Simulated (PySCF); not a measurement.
NO (SMILES [N]=O), doublet, geometry from GFN2-xTB.

The PySCF input:
```python
from pyscf import gto, scf, dft

mol = gto.M(
    atom='''
N    -0.00000000   -0.00000000   -0.61623737
O     0.00000000    0.00000000    0.53920770
''',
    basis='def2-svp',
    spin=1,
    verbose=4,
)

mf = dft.UKS(mol)
mf.xc = 'r2scan'
mf.kernel()
mf.analyze()
```

### Question
What is the computed <S^2> (PySCF with R2SCAN/def2-SVP)?

### Answer
0.753

### Question
Estimate the nuclear repulsion energy at this geometry.

### Answer
25.6472 Eh

The nuclear repulsion energy depends only on the nuclear charges and positions, not on the functional or basis. The <S^2> belongs to the state on which the SCF converged, which isn't shown to be the lowest.
